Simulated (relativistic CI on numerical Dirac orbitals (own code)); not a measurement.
## Level scheme of Es⁵⁹⁺

Method of calculation: Dirac-Coulomb-Breit CI, orbitals from a KLI potential per configuration, model QED, unscaled Slater integrals (own radial code, finite nucleus).

Configuration list (outside the closed core [Ar] 3d10): 4s2.4p6.4d4, 4s2.4p6.4d3.4f, 4s2.4p5.4d5, 4s2.4p5.4d4.4f, 4s.4p6.4d5, 4s.4p6.4d4.4f, 4s2.4p6.4d2.4f.5s, 4s2.4p6.4d3.5s, 4s2.4p6.4d3.5p, 4s2.4p6.4d3.5d, 4s2.4p5.4d4.5s, 4p6.4d5.4f, 4s2.4p6.4d3.5f, 4s.4p6.4d3.4f.5s, 4s2.4p6.4d2.5s.5p, 4s2.4p6.4d3.6s, 4s2.4p6.4d3.6p, 4s2.4p6.4d3.6f, 4s2.4p6.4d3.7p, 4p6.4d6, 4p5.4d7, 4p5.4d6.4f, 4s2.4p6.4d2.5s2, 4s2.4p6.4d.4f.5s2, 4s2.4p5.4d2.4f.5s2, 4s.4p6.4d2.4f.5s2. Double excitations out of closed p, d and f shells are left out; levels of such configurations are missing from the list, as are those of other unlisted configurations, and high levels can miss mixing partners. These lack a partner that the ground configuration has and come out too high: 4s2.4p5.4d4.5s.

The lowest level is 4s2.4p6.4d4 3P_0, with 61 % of that term; Hund's rules for 4s2.4p6.4d4 give 5D with J = 0, of which the calculation keeps J, while another term leads.

| No. | Configuration | Term | J | E (10³ cm⁻¹) | % | Landé g | Lifetime (s) |
| --- | --- | --- | --- | --- | --- | --- | --- |
| 1 | 4s2.4p6.4d4 | 3P | 0 | 0.0 | 61 |  |  |
| 2 | 4s2.4p6.4d4 | 5D | 1 | 634.4 | 53 | 1.492 | 1.70e-07 |
| 3 | 4s2.4p6.4d4 | 3F | 4 | 695.7 | 27 | 1.049 |  |
| 4 | 4s2.4p6.4d4 | 5D | 2 | 716.5 | 24 | 1.170 | 6.41e-05 |
| 5 | 4s2.4p6.4d4 | 3F | 3 | 729.6 | 31 | 1.090 | 3.59e-03 |
| 6 | 4s2.4p6.4d4 | 5D | 2 | 1311.4 | 60 | 1.343 | 1.04e-07 |
| 7 | 4s2.4p6.4d4 | 5D | 0 | 1315.3 | 67 |  | 7.95e-08 |
| 8 | 4s2.4p6.4d4 | 3H | 4 | 1330.2 | 40 | 1.131 | 1.69e-07 |
| 9 | 4s2.4p6.4d4 | 5D | 3 | 1338.4 | 47 | 1.193 | 1.70e-07 |
| 10 | 4s2.4p6.4d4 | 3H | 5 | 1356.3 | 65 | 1.081 | 3.56e-07 |
| 11 | 4s2.4p6.4d4 | 1I | 6 | 1372.6 | 56 | 1.063 | 4.36e-04 |
| 12 | 4s2.4p6.4d4 | 3D | 1 | 1386.8 | 46 | 1.024 | 1.92e-07 |
| 13 | 4s2.4p6.4d4 | 3F | 3 | 1396.6 | 45 | 1.040 | 2.78e-07 |
| 14 | 4s2.4p6.4d4 | 3G | 4 | 1404.3 | 50 | 1.030 | 9.03e-07 |
| 15 | 4s2.4p6.4d4 | 3F | 2 | 1414.2 | 34 | 1.062 | 5.78e-07 |
| 16 | 4s2.4p6.4d4 | 3F | 2 | 1482.1 | 54 | 0.964 | 1.70e-07 |
| 17 | 4s2.4p6.4d4 | 3F | 4 | 1502.5 | 64 | 1.169 | 6.18e-07 |
| 18 | 4s2.4p6.4d4 | 1D | 2 | 1573.6 | 53 | 1.070 | 3.30e-06 |
| 19 | 4s2.4p6.4d4 | 1S | 0 | 1668.2 | 58 |  | 7.35e-07 |
| 20 | 4s2.4p6.4d4 | 5D | 4 | 2011.8 | 43 | 1.182 | 8.77e-08 |
| 21 | 4s2.4p6.4d4 | 3F | 3 | 2017.9 | 38 | 1.237 | 7.92e-08 |
| 22 | 4s2.4p6.4d4 | 3D | 1 | 2045.8 | 42 | 1.066 | 6.61e-08 |
| 23 | 4s2.4p6.4d4 | 3G | 5 | 2051.6 | 65 | 1.133 | 1.57e-07 |
| 24 | 4s2.4p6.4d4 | 3H | 6 | 2054.2 | 56 | 1.085 | 1.92e-07 |
| 25 | 4s2.4p6.4d4 | 3F | 2 | 2095.5 | 45 | 1.048 | 1.05e-07 |
| 26 | 4s2.4p6.4d4 | 3D | 3 | 2103.8 | 36 | 1.079 | 1.37e-07 |
| 27 | 4s2.4p6.4d4 | 1S | 0 | 2138.5 | 63 |  | 1.77e-07 |
| 28 | 4s2.4p6.4d4 | 3P | 1 | 2180.4 | 85 | 1.383 | 1.14e-07 |
| 29 | 4s2.4p6.4d4 | 3F | 3 | 2181.1 | 63 | 1.056 | 1.56e-07 |
| 30 | 4s2.4p6.4d4 | 1G | 4 | 2184.2 | 60 | 1.050 | 1.57e-07 |
| 31 | 4s2.4p6.4d4 | 1D | 2 | 2199.7 | 50 | 1.119 | 1.64e-07 |
| 32 | 4s2.4p6.4d4 | 3F | 4 | 2749.6 | 45 | 1.174 | 6.60e-08 |
| 33 | 4s2.4p5.4d5 | 3F° | 4 | 2787.7 | 30 | 1.291 | 4.54e-11 |
| 34 | 4s2.4p6.4d4 | 1D | 2 | 2797.8 | 28 | 1.149 | 6.47e-08 |
| 35 | 4s2.4p5.4d5 | 3P° | 2 | 2819.9 | 23 | 1.235 | 4.28e-11 |
| 36 | 4s2.4p5.4d5 | 3D° | 3 | 2882.0 | 29 | 1.271 | 4.10e-11 |
| 37 | 4s2.4p6.4d4 | 3P | 0 | 2924.7 | 58 |  | 5.69e-08 |
| 38 | 4s2.4p5.4d5 | 3D° | 1 | 2929.8 | 26 | 0.918 | 2.06e-12 |
| 39 | 4s2.4p6.4d3.4f | 3H° | 4 | 3116.7 | 41 | 0.807 | 1.97e-10 |
| 40 | 4s2.4p6.4d3.4f | 3F° | 2 | 3145.7 | 37 | 0.849 | 2.29e-10 |
| 41 | 4s2.4p6.4d3.4f | 3G° | 3 | 3204.1 | 39 | 0.807 | 2.50e-10 |
| 42 | 4s2.4p6.4d3.4f | 3P° | 2 | 3350.5 | 16 | 1.343 | 1.55e-11 |
| 43 | 4s2.4p6.4d3.4f | 3H° | 5 | 3385.3 | 21 | 1.047 | 1.76e-11 |
| 44 | 4s2.4p5.4d5 | 7P° | 4 | 3388.8 | 26 | 1.286 | 5.86e-11 |
| 45 | 4s2.4p6.4d3.4f | 3F° | 3 | 3402.6 | 14 | 1.195 | 2.60e-11 |

Energies count from the lowest computed level; ° marks odd parity; lifetimes are radiative, by E1, M1, E2, M2, E3 decay to levels of this space only; some are left blank where a channel outside the calculation adds to the decay or the decay crosses a small, uncertain gap.

The mean weight of the leading LS term, summed over parents, in these 45 levels is 45 %, and that of the leading jj configuration (from the same eigenvectors) 95 %, so jj coupling describes them better and the LS labels are nominal.

At this charge energies of transitions that change n are usually good to better than 1 %, and those within a shell (Δn = 0) to a few per cent.

LS names give the leading component of a level, which can be under half, so a name can repeat, a term be missing and a line seem to break the LS rules.

The run behind this needed 15 s of wall time on one thread of Arm Neoverse V1. The host was shared with other jobs, which can slow a run.
